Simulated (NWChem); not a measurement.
Species: Si₂H₂, singlet; SMILES of its parts [SiH].[SiH]

```xyz
4

Si    -0.0754     1.0525     0.0000
Si     0.0754    -1.0525     0.0000
H      1.0941     2.0127     0.0000
H     -1.0941    -2.0127     0.0000
```
Atoms are numbered in this order, from 1.

Computed with NWChem. Low-valent species are run as closed-shell singlets; no triplet was tried in these runs. Structure relaxed at the PBE-D3(BJ)/def2-SVP level. Total energies compare along this basis series because the functional is fixed.

```tsv
level	basis functions	energy (Ha)	highest occupied level (eV)	orbital gap (eV)
Hartree-Fock/STO-3G	20	-572.1449	-3.19	8.15
Hartree-Fock/def2-SVP	46	-578.6984	-7.57	7.05
Hartree-Fock/def2-SVPD	64	-578.7009	-7.55	6.93
Hartree-Fock/def2-TZVP	86	-578.8982	-7.60	7.03
Hartree-Fock/def2-TZVPD	104	-578.8984	-7.60	6.94
Hartree-Fock/def2-TZVPP	112	-578.8986	-7.60	7.03
Hartree-Fock/def2-QZVP	200	-578.9152	-7.62	6.97
```
